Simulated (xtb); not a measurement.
Relaxation of H6S2Si2 (intended: SMILES [SiH3]SS[SiH3]; every atom displaced at random, sigma 0.10 A). Method: GFN2-xTB in xtb.

```bash
xtb start.xyz --gfn 2 --chrg 0 --uhf 0 --ohess vtight --cycles 600 --iterations 500
```

```xyz
10

Si     0.166887     1.331485    -1.293646
S     -0.880738    -0.519348    -1.380466
S     -1.388803    -0.303368     0.582157
Si    -0.057963    -1.234993     1.672809
H     -0.999531     2.364433    -1.255771
H      0.715235     1.435479    -2.948435
H      1.056228     1.424168    -0.329815
H      0.155065    -2.696236     0.984574
H     -0.183223    -1.151021     2.854831
H      1.416814    -0.650664     1.113694
```

Output:

```
   -------------------------------------------------
          |                Calculation Setup                |
           -------------------------------------------------

          program call               : xtb start.xyz --gfn 2 --chrg 0 --uhf 0 --ohess vtight --cycles 600 --iterations 500
          coordinate file            : start.xyz


           -------------------------------------------------
          |                 G F N 2 - x T B                 |
           -------------------------------------------------

        Reference                      10.1021/acs.jctc.8b01176
      * Hamiltonian:
        H0-scaling (s, p, d)           1.850000    2.230000    2.230000
        zeta-weighting                 0.500000
      * Dispersion:
        s8                             2.700000
        a1                             0.520000
        a2                             5.000000
        s9                             5.000000
      * Repulsion:
        kExp                           1.500000    1.000000
        rExp                           1.000000
      * Coulomb:
        alpha                          2.000000
        third order                    shell-resolved
        anisotropic                    true
        a3                             3.000000
        a5                             4.000000
        cn-shift                       1.200000
        cn-exp                         4.000000
        max-rad                        5.000000


          ...................................................
          :                      SETUP                      :
          :.................................................:
          :  # basis functions                  46          :
          :  # atomic orbitals                  42          :
          :  # shells                           18          :
          :  # electrons                        26          :
          :  max. iterations                   500          :
          :  Hamiltonian                  GFN2-xTB          :
          :  restarted?                      false          :
          :  GBSA solvation                  false          :
          :  PC potential                    false          :
          :  electronic temp.          300.0000000     K    :
          :  accuracy                    1.0000000          :
          :  -> integral cutoff          0.2500000E+02      :
          :  -> integral neglect         0.1000000E-07      :
          :  -> SCF convergence          0.1000000E-05 Eh   :
          :  -> wf. convergence          0.1000000E-03 e    :
          :  Broyden damping             0.4000000          :
          :  net charge                          0          :
          :  unpaired electrons                  0          :
          ...................................................

 iter      E             dE          RMSdq      gap      omega  full diag
   1    -12.9092322 -0.129092E+02  0.114E+01    3.41       0.0  T
   2    -13.1071391 -0.197907E+00  0.504E+00    2.88       1.0  T
   3    -13.1167871 -0.964797E-02  0.428E+00    2.98       1.0  T
   4    -13.1253826 -0.859554E-02  0.209E+00    2.89       1.0  T
   5    -13.1226172  0.276541E-02  0.103E+00    2.92       1.0  T
   6    -13.1257680 -0.315080E-02  0.219E-01    2.89       1.0  T
   7    -13.1257836 -0.156348E-04  0.129E-01    2.89       1.0  T
   8    -13.1258011 -0.174649E-04  0.571E-02    2.89       1.0  T
   9    -13.1258018 -0.687532E-06  0.358E-02    2.89       1.0  T
  10    -13.1258026 -0.871509E-06  0.104E-02    2.89       3.0  T
  11    -13.1258027 -0.740715E-07  0.597E-03    2.89       5.3  T
  12    -13.1258028 -0.292105E-07  0.252E-03    2.89      12.6  T
  13    -13.1258028 -0.384374E-08  0.124E-03    2.89      25.4  T
  14    -13.1258028 -0.128983E-08  0.421E-04    2.89      75.2  T
  15    -13.1258028 -0.211710E-09  0.134E-04    2.89     236.7  T

   *** convergence criteria satisfied after 15 iterations ***

         #    Occupation            Energy/Eh            Energy/eV
      -------------------------------------------------------------
         1        2.0000           -0.7800886             -21.2273
       ...           ...                  ...                  ...
         7        2.0000           -0.4635759             -12.6145
         8        2.0000           -0.4527339             -12.3195
         9        2.0000           -0.4406310             -11.9902
        10        2.0000           -0.4334604             -11.7951
        11        2.0000           -0.4250967             -11.5675
        12        2.0000           -0.3879808             -10.5575
        13        2.0000           -0.3814435             -10.3796 (HOMO)
        14                         -0.2752986              -7.4913 (LUMO)
        15                         -0.2391767              -6.5083
        16                         -0.2292192              -6.2374
        17                         -0.2184176              -5.9434
[...]
     5   1 H    0.997 --     1 Si   0.896
     6   1 H    0.994 --     1 Si   0.895
     7   1 H    0.995 --     1 Si   0.895
     8   1 H    0.997 --     4 Si   0.896
     9   1 H    0.994 --     4 Si   0.895
    10   1 H    0.995 --     4 Si   0.895
 ---------------------------------------------------------------------------

Topologies differ in total number of bonds
Writing topology from bond orders to xtbtopo.mol

molecular dipole:
                 x           y           z       tot (Debye)
 q only:        1.088       0.381       0.325
   full:        1.069       0.375       0.319       2.991
molecular quadrupole (traceless):
                xx          xy          yy          xz          yz          zz
 q only:       -5.562      -1.268       3.952       0.331      -7.333       1.610
  q+dip:       -4.575      -1.240       3.922       0.525      -6.157       0.653
   full:       -5.607      -1.155       4.040       0.511      -7.758       1.566

           -------------------------------------------------
          |                Geometry Summary                 |
           -------------------------------------------------

      molecular mass/u    :      126.3482167
   center of mass at/Å    :       -0.4716924      -0.1654989      -0.1407446
  moments of inertia/u·Å² :        0.1009363E+03   0.3815508E+03   0.3940308E+03
rotational constants/cm⁻¹ :        0.1670126E+00   0.4418188E-01   0.4278252E-01

 * 9 selected distances
Molecule has the following symmetry elements: (C2)
It seems to be the C2 point group

     #   Z          #   Z                                           value/Å
     1  14 Si       2  16 S                                       2.1573987
     2  16 S        3  16 S                                       2.0697728
     3  16 S        4  14 Si                                      2.1574458 (max)
     1  14 Si       5   1 H                                       1.4547228
     1  14 Si       6   1 H                                       1.4520782
     1  14 Si       7   1 H                                       1.4589458
     4  14 Si       8   1 H                                       1.4546640
     4  14 Si       9   1 H                                       1.4520534 (min)
     4  14 Si      10   1 H                                       1.4590341

 * 3 distinct bonds (by element types)

   Z      Z             #   av. dist./Å        max./Å        min./Å
   1 H   14 Si          6     1.4552497     1.4590341     1.4520534
  14 Si  16 S           2     2.1574222     2.1574458     2.1573987
  16 S   16 S           1     2.0697728     2.0697728     2.0697728

           -------------------------------------------------
          |               Frequency Printout                |
           -------------------------------------------------
 projected vibrational frequencies (cm⁻¹)
eigval :       -0.00    -0.00     0.00     0.00     0.00     0.00
eigval :       36.08   100.68   104.26   122.39   135.79   471.71
eigval :      490.32   508.78   536.31   541.42   557.76   571.85
eigval :      719.57   728.00   752.18   767.76   773.95   777.49
eigval :     2296.18  2304.52  2341.37  2342.22  2365.53  2366.11
 reduced masses (amu)
   1: 26.15   2: 28.64   3: 28.07   4: 28.96   5: 27.44   6: 24.85   7: 25.58   8:  8.83
   9:  6.43  10: 22.36  11: 21.51  12: 23.85  13: 27.52  14: 30.71  15:  3.63  16:  3.66
  17:  5.95  18:  9.65  19:  2.02  20:  2.18  21:  2.78  22:  2.51  23:  1.99  24:  2.59
  25:  1.94  26:  1.92  27:  1.76  28:  1.70  29:  1.91  30:  1.96
 IR intensities (km·mol⁻¹)
   1:  1.53   2:  0.56   3:  0.61   4:  0.30   5:  0.71   6:  0.92   7:  3.64   8:  1.98
   9:  0.44  10:  0.38  11:  2.29  12:  7.13  13: 76.13  14: 15.92  15: 34.60  16: 50.58
  17: 58.26  18:  8.22  19: 83.73  20: 74.16  21:785.82  22: 75.77  23:280.42  24:288.69
  25: 86.67  26:315.75  27: 73.42  28:200.35  29: 20.04  30:417.30
 Raman intensities (Ä⁴*amu⁻¹)
   1:  0.00   2:  0.00   3:  0.00   4:  0.00   5:  0.00   6:  0.00   7:  0.00   8:  0.00
   9:  0.00  10:  0.00  11:  0.00  12:  0.00  13:  0.00  14:  0.00  15:  0.00  16:  0.00
  17:  0.00  18:  0.00  19:  0.00  20:  0.00  21:  0.00  22:  0.00  23:  0.00  24:  0.00
  25:  0.00  26:  0.00  27:  0.00  28:  0.00  29:  0.00  30:  0.00
 output can be read by thermo (or use thermo option).
 writing <g98.out> molden fake output.
 recommended (thermochemical) frequency scaling factor: 1.0
           -------------------------------------------------
          |             Thermodynamic Functions             |
           -------------------------------------------------

c2  symmetry found (for desy threshold:  0.10E+00) used in thermo

          ...................................................
          :                      SETUP                      :
          :.................................................:
          :  # frequencies                          24      :
          :  # imaginary freq.                       0      :
          :  linear?                             false      :
          :  only rotor calc.                    false      :
          :  symmetry                               c2      :
          :  rotational number                       2      :
          :  scaling factor                  1.0000000      :
          :  rotor cutoff                   50.0000000 cm⁻¹ :
          :  imag. cutoff                  -20.0000000 cm⁻¹ :
          :.................................................:

    mode    ω/cm⁻¹     T·S(HO)/kcal·mol⁻¹    T·S(FR)/kcal·mol⁻¹   T·S(vib)
   ------------------------------------------------------------------------
       1     36.08    -1.62896 ( 21.33%)    -1.15275 ( 78.67%)    -1.25431
       2    100.68    -1.02594 ( 94.27%)    -0.84902 (  5.73%)    -1.01579
       3    104.26    -1.00567 ( 94.98%)    -0.83868 (  5.02%)    -0.99728
       4    122.39    -0.91300 ( 97.29%)    -0.79121 (  2.71%)    -0.90970
       5    135.79    -0.85343 ( 98.19%)    -0.76046 (  1.81%)    -0.85175
   ------------------------------------------------------------------------

   temp. (K)  partition function   enthalpy   heat capacity  entropy
                                   cal/mol     cal/K/mol   cal/K/mol   J/K/mol
 298.15  VIB   405.                 3574.170     21.570     22.586
         ROT  0.149E+06              888.752      2.981     26.650
         INT  0.603E+08             4462.922     24.551     49.236
         TR   0.137E+28             1481.254      4.968     40.397
         TOT                        5944.1759    29.5192    89.6324   375.0219

       T/K    H(0)-H(T)+PV         H(T)/Eh          T*S/Eh         G(T)/Eh
   ------------------------------------------------------------------------
    298.15    0.947265E-02    0.612149E-01    0.425872E-01    0.186277E-01
   ------------------------------------------------------------------------

         :::::::::::::::::::::::::::::::::::::::::::::::::::::
         ::                  THERMODYNAMIC                  ::
         :::::::::::::::::::::::::::::::::::::::::::::::::::::
         :: total free energy         -13.062206012799 Eh   ::
         ::.................................................::
         :: total energy              -13.080833698303 Eh   ::
         :: zero point energy           0.051742271939 Eh   ::
         :: G(RRHO) w/o ZPVE           -0.033114586435 Eh   ::
         :: G(RRHO) contrib.            0.018627685504 Eh   ::
         :::::::::::::::::::::::::::::::::::::::::::::::::::::

optimized geometry written to: xtbopt.xyz


           -------------------------------------------------
          | TOTAL ENERGY              -13.080833698303 Eh   |
          | TOTAL ENTHALPY            -13.019618779130 Eh   |
          | TOTAL FREE ENERGY         -13.062206012799 Eh   |
          | GRADIENT NORM               0.000061825092 Eh/α |
          | HOMO-LUMO GAP               2.894388541119 eV   |
           -------------------------------------------------
```

Outcome: the intended bonds are there; minimum. Bonds are judged by distance (1.2 times the sum of covalent radii, 1.32 for bridging hydrogen, 1.5 where pieces are held stiffly; atoms across a flat four-ring of two O, N, S or halogen bridges, and doubly bridged s-block atoms, are not joined).
